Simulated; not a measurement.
Coulomb parameter of the 6d shell of the hassium ion Hs3+ in the model configuration [Rn] 5f14 6d3.5 7s1.5, as a second difference U = [E(n + 0.5) + E(n - 0.5) - 2 E(n)] / (0.5)^2 with all orbitals relaxed. "Bare": the charge of the atom changes with n. "Screened": the 7s shell takes up the change at fixed total charge, which measures U(6d,6d) + U(7s,7s) - 2 U(6d,7s). Calculated with a radial shooting solver on a logarithmic mesh with Libxc functionals: scalar-relativistic Kohn-Sham, PBEsol, spin-unpolarised, spherical densities, point nucleus.

| case | configuration | E - E(n) (eV) |
|---|---|---|
| start | [Rn] 5f14 6d3.5 7s1.5 | 0.000 |
| bare +0.5 | [Rn] 5f14 6d4 7s1.5 | -15.984 |
| bare -0.5 | [Rn] 5f14 6d3 7s1.5 | 18.868 |
| screened +0.5 | [Rn] 5f14 6d4 7s1 | -0.293 |
| screened -0.5 | [Rn] 5f14 6d3 7s2 | 0.412 |

U(bare) = 11.535 eV, U(screened by 7s) = 0.479 eV, against the Slater integral F0(6d,6d) = 13.699 eV with frozen orbitals.

Run times: 5 timed runs behind this took 0.21 s of wall time each, on one thread (processor not recorded).
